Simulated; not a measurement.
Values are calculated unless marked as measured or tabulated.
Cd40+, 8 electrons, occupied as [He] 2s2 2p4.

Level of theory: Dirac Kohn-Sham, PW91, spin-unpolarised, spherical densities, finite nucleus; open shells fill j = l - 1/2 first; Fermi nuclear charge, rms radius 4.6087 fm (a radial shooting solver on a logarithmic mesh with Libxc functionals).

Energy parts (eV):
part                       energy
total                 -105659.743
kinetic                112363.041
electron-nucleus      -225299.967
Hartree                  9114.258
exchange-correlation    -1837.075

Orbitals (lengths in bohr, moments of r in powers of bohr; r(max) is where P^2 peaks):
orbital  occ.  eigenvalue (eV)   r(max)  small-component weight
1s1/2       2        -29465.88  0.01966                3.11e-02
2s1/2       2        -6560.035   0.1092                6.99e-03
2p1/2       2        -6360.732  0.08381                6.95e-03
2p3/2       2        -6150.984  0.08792                6.69e-03
3s1/2       0        -2740.504   0.2871                2.84e-03
3p1/2       0        -2674.001   0.2687                2.80e-03
3p3/2       0        -2616.931   0.2757                2.73e-03

The highest occupied level is 2p3/2 at -6151.0 eV. The electron density at the nucleus is 1.574e+05 e/bohr^3. For comparison, the ionisation energy in NIST's Atomic Spectra Database is 6257 eV (semi-empirical). In exact Kohn-Sham theory the highest level is minus the ionisation energy, but local and semilocal functionals leave it too shallow, through self-interaction and a potential that decays too fast; potentials with the right tail come closer. The density falls to 0.001 e/bohr^3 at r = 0.47 bohr. Summed over all electrons, <r^2> = 0.09822 bohr^2, which gives a Langevin (diamagnetic) susceptibility term of -0.0778 x 10^-6 cm^3/mol.

Run on one thread of a shared host, so times are rough (Arm Neoverse V2): 0.04 s of CPU time, 0.04 s wall, 13 iterations on 2189 mesh points.

Beside tabulated values, note that spin-unpolarised runs miss the spin-polarisation part of the exchange energy of open shells.
